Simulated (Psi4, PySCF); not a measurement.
C2H8AlO, charge +1, singlet, geometry from GFN2-xTB (such geometries of metal compounds can be far from the true shape), atoms displaced at random by about 0.03 Å a coordinate. Base run: PBE/6-31G, gradient in PySCF.

Here is a job for PySCF.
```python
from pyscf import gto, scf, dft

mol = gto.Mole()
mol.atom = '''
    Al    0.19087837   -0.18185187    0.16641162
    C     1.78306379    0.10412932   -0.94241646
    H     2.68743184   -0.52702943   -0.53186220
    H     2.13035426    1.06746809   -1.05724437
    H     1.66908366   -0.35644975   -1.95770782
    C    -0.93820106   -0.78588190    1.64364177
    H    -1.77346482   -1.34740486    1.31119547
    H    -1.37037017    0.10716431    2.21885187
    H    -0.36179171   -1.40189543    2.35208717
    O    -1.02404668    0.83125968   -0.81479723
    H    -0.87191588    1.28344812   -1.62150417
    H    -1.97359268    0.97390578   -0.61017502
'''
mol.basis = '6-31g'
mol.charge = 1
mol.verbose = 4
mol.build()

mf = dft.RKS(mol)
mf.xc = 'pbe'
mf.kernel()
g = mf.nuc_grad_method()
grad = g.kernel()
```

Programs used: Psi4, PySCF; a row that names a program was run with it.

The coordinate followed is z of atom 7.

The base run was repeated with changes; each row names its change, and settings that it needs were set with it.

```tsv
change	dE/dx (Eh/bohr)	net force (Eh/bohr)
base	0.011364	0.000031
code = psi4	0.011366	0.000018
density fitting = on; auxbasis_response = off	0.011367	0.001804
finite difference step (bohr) = 0.01; conv_tol = 1e-11	0.011380	-
grids.level = 5; grid_response = off	0.011366	0.000008
conv_tol = 1e-6	0.011358	0.000031
finite difference step (bohr) = 0.2; conv_tol = 1e-11	0.010650	-
grids.level = 1; grid_response = on	0.011353	0.000000
grids.level = 5; grid_response = on	0.011365	0.000000
finite difference step (bohr) = 0.05; conv_tol = 1e-11	0.011335	-
grids.level = 0; grid_response = off	0.011557	0.000928
grid_response = on	0.011382	0.000000
```

The net force is zero for an exact gradient.
